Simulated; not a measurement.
Po III, configuration [Hg] 6p2.

Method: scalar-relativistic Kohn-Sham, exchange-only B88, spin-unpolarised, spherical densities, finite nucleus; Fermi nuclear charge, rms radius 5.5628 fm; computed with a radial shooting solver on a logarithmic mesh with Libxc functionals.

Energy parts (eV):
part                   energy
total              -603577.77
kinetic             686677.18
electron-nucleus  -1508810.94
Hartree             229404.98
exchange            -10848.99

Orbitals (lengths in bohr, moments of r in powers of bohr; <r^-3> diverges for s and p1/2; r(max) is where P^2 peaks):
orbital  occ.  eigenvalue (eV)       <r^4>   <1/r>  <r^-3>    r(max)
1s          2        -93236.34   3.136e-07   105.2       -  0.009481
2s          2        -16843.39  0.00004478   24.73       -   0.05526
2p          6        -14376.80  0.00003775   21.54   32580   0.04622
3s          2        -4100.753    0.001599   9.161       -    0.1559
3p          6        -3398.170    0.001804   8.241    7627    0.1565
3d         10        -2701.642    0.001385   7.719   911.5    0.1275
4s          2        -966.4669     0.03434   3.958       -    0.3496
4p          6        -736.2054     0.04635   3.546    1902    0.3696
4d         10        -475.9022     0.06130   3.193   202.4    0.3748
4f         14        -190.1375     0.09147   2.814   42.13    0.3345
5s          2        -188.7837      0.7672   1.694       -    0.7528
5p          6        -123.1689       1.338   1.455   375.7    0.8392
5d         10         -50.1316       4.048   1.121   27.64    0.9972
6s          2         -32.9144       28.42  0.6494       -     1.763
6p          2         -20.2676       75.16  0.5051   43.12     2.180

The highest occupied level is 6p at -20.268 eV. For comparison, the ionisation energy in NIST's Atomic Spectra Database is 27 eV (semi-empirical). In exact Kohn-Sham theory the highest level is minus the ionisation energy, but local and semilocal functionals leave it too shallow, through self-interaction and a potential that decays too fast; potentials with the right tail come closer.

Beside tabulated values, note that spin-unpolarised runs miss the spin-polarisation part of the exchange energy of open shells, and scalar-relativistic runs lack spin-orbit coupling.

Cost: the calculation behind this needed 0.16 s on one thread (processor not recorded).
